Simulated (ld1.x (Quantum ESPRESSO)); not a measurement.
## Po TM: all-electron and pseudo phase curves

Po, norm-conserving Troullier–Martins (Kleinman–Bylander form), made with ld1.x (Quantum ESPRESSO) 7.5 (PBE, fully relativistic). Core [Xe] 4f14, reference 5d10 6s2 6p4. Waves: 6s (bound): rc 1.40 bohr; 6p (bound): rc 1.80 bohr; 5d (bound): rc 1.10 bohr. Local part: the d channel. Core correction: Bessel-smoothed model core, default radius (core density twice the valence density).

Open shells are filled in proportion to 2j + 1 (rel_dist='average').

The phase is arctan(r·u′/u) with u = r·R(r), unwrapped; energies in Ry, scanned from -4 to 5 Ry. A pole is an energy at which the radial function vanishes at the test radius. The pseudo phase is shifted by a multiple of π to meet the all-electron one at the reference energy, and phase errors are pseudo minus all-electron; the curves can meet again beyond the range given. Levels narrower than the energy grid can be missing from the lists of poles. Where the grid stepped over a known ghost or core level, its pole and its step of π were put in at the level’s energy.

```tsv
channel	radius (bohr)	reference energy (Ry)	poles, all-electron	poles, pseudo	unbroken range about the reference energy with phases within 0.05 rad	phase error 1 Ry above the reference energy (rad)
s	1.94	-1.24	3.20	3.47	the whole range	+0.006
p1/2	1.94	-0.54	none	-0.58	-0.6 to -0.1	+0.078
p3/2	1.94	-0.37	none	-1.62	-1.2 to 0.5	+0.060
d3/2	1.94	-2.58	-2.00	-1.79	not even at the reference energy	+0.037
d5/2	1.94	-2.33	-1.66	-1.79	not even at the reference energy	-0.023
```

Note: ghost states, extra bound levels that the all-electron valence spectrum of the same l lacks: s at -68.9 eV, p3/2 at -22.7 eV, p1/2 at -7.9 eV. A true bound ghost makes a file unfit for plane-wave use. The potential misses its own reference levels by up to 2.1 eV, so it is not fit for use.

Phases in the d5/2 channel:

```
E (Ry)  all-electron  pseudo
 -4.00         1.183   1.175
 -3.76         1.136   1.122
 -3.52         1.065   1.040
 -3.28         0.945   0.892
 -3.04         0.702   0.564
 -2.80         0.124  -0.214
 -2.56        -0.748  -0.993
 -2.32        -1.212  -1.323
 -2.08        -1.412  -1.473
 -1.84        -1.518  -1.558
 -1.60        -1.584  -1.613
 -1.36        -1.630  -1.653
 -1.12        -1.665  -1.685
 -0.88        -1.694  -1.711
 -0.64        -1.718  -1.734
 -0.40        -1.741  -1.756
 -0.16        -1.762  -1.777
  0.08        -1.782  -1.797
  0.32        -1.802  -1.817
  0.56        -1.823  -1.839
  0.80        -1.845  -1.862
  1.04        -1.868  -1.886
  1.28        -1.894  -1.914
  1.52        -1.922  -1.945
  1.76        -1.954  -1.981
  2.00        -1.992  -2.022
  2.24        -2.036  -2.073
  2.48        -2.089  -2.134
  2.72        -2.154  -2.211
  2.96        -2.236  -2.309
  3.20        -2.341  -2.436
  3.44        -2.477  -2.603
  3.68        -2.655  -2.817
  3.92        -2.879  -3.075
  4.16        -3.142  -3.352
  4.40        -3.415  -3.610
  4.64        -3.660  -3.824
  4.88        -3.860  -3.990
```

The phases are scanned on a grid, which can step over a narrow ghost, so a range of agreement may be shorter than given.

Time and hardware: the calculation behind this took 4.4 s (wall time) on one thread (processor not recorded).
